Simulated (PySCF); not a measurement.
ClSn (SMILES [Cl][Sn]), doublet, at a GFN2-xTB geometry (such geometries of metal compounds can be far from the true shape) (core potentials on Sn).

PySCF was given this input:
```python
from pyscf import gto, scf, dft

mol = gto.Mole()
mol.atom = '''
    Sn   -0.00000000   -0.00000000   -0.60000371
    Cl    0.00000000    0.00000000    1.76471678
'''
mol.basis = 'def2-qzvp'
mol.ecp = {'Sn': 'def2-qzvp'}
mol.spin = 1
mol.verbose = 4
mol.build()

mf = dft.UKS(mol)
mf.xc = 'b3lyp'
mf = mf.density_fit(auxbasis='def2-universal-jkfit')
mf.kernel()
```

What is the computed <S^2> (DF-B3LYP/def2-QZVP)?

0.752

What Mulliken (on the basis functions themselves) charges in atom order does DF-B3LYP/def2-QZVP give?

Sn1 0.42, Cl2 -0.42

These values belong to the state on which the SCF converged, which isn't shown to be the lowest.
